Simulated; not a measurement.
Values are calculated unless marked as measured or tabulated.
B+, 4 electrons, occupied as [He] 2s2.

Level of theory: scalar-relativistic Kohn-Sham, PBE, spin-unpolarised, spherical densities, finite nucleus; Fermi nuclear charge, rms radius 2.406 fm (a radial shooting solver on a logarithmic mesh with Libxc functionals).

Energy parts (hartree):
total: -24.30114
kinetic: 24.23591
electron-nucleus: -54.61310
Hartree: 9.61970
exchange-correlation: -3.54366

Orbitals (lengths in bohr, moments of r in powers of bohr; r(90%) holds 90 % of the orbital's charge):
[
 {"orbital": "1s", "occ.": "2", "eigenvalue (hartree)": "-7.11563", "r(90%)": "0.592", "<r^2>": "0.1471"},
 {"orbital": "2s", "occ.": "2", "eigenvalue (hartree)": "-0.71701", "r(90%)": "2.78", "<r^2>": "3.751"}
]

The highest occupied level is 2s at -19.511 eV. The density falls to 0.001 e/bohr^3 at r = 3.33 bohr. Summed over all electrons, <r^2> = 7.797 bohr^2, which gives a Langevin (diamagnetic) susceptibility term of -6.18 x 10^-6 cm^3/mol.

The run behind this took 0.04 s (wall time) on one thread (processor not recorded).
